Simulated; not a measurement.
Reactions of BrH$_{3}$O$_{2}$Si, SMILES `O[SiH](O)Br`.

Gas-phase electronic energies from the program, PBE0-D4/def2-TZVP geometries. CCSD(T)/CBS adds triple-zeta CCSD(T) − MP2 to the extrapolated MP2 energy (def2 sets, frozen cores). This one scheme is used for every species. DFT in def2-TZVPP. For Br outer-core shells are correlated without core-valence functions, which leaves a few kJ/mol of doubt a bond. Scalar relativity is left out up to krypton. Each species was taken in one conformer, which may not be the lowest.

```csv
reaction,CCSD/CBS(def2) (kcal/mol),PBE0-D4 (kcal/mol)
`O[SiH](O)Br` + `O[SiH2]F` → `O[SiH](O)O[SiH2]F` + HBr,-7.4,-4.8
`O[SiH](O)Br` + CH₃OH → `CO[SiH](O)O` + HBr,-3.3,-1.3
`O[SiH](O)Br` + NH₃ → `N[SiH](O)O` + HBr,8.9,10.0
`O[SiH](O)Br` + `C=C[SiH2]O` → `C=C[SiH](O)[SiH](O)O` + HBr,30.6,27.5
`O[SiH](O)Br` + `O[SiH](S)Cl` → `O[SiH](O)S[SiH](O)Cl` + HBr,8.1,6.5
```

(1) Give the CCSD(T)/CBS values in the same order. (Estimate.)

Largest T1 diagnostic: 0.012, for `C=C[SiH](O)[SiH](O)O`.

Answers

(1) Computed: -6.8, -3.0, 9.1, 29.8, 7.2 kcal/mol.

Wall times of runs on species here: PBE0-D4/def2-TZVP vibrational analysis (10 runs), 3.5 s to 4 min each. They ran on 2 to 4 threads of AMD EPYC 7R13 or Arm Neoverse V1 (where recorded). Some shared hosts; development build.
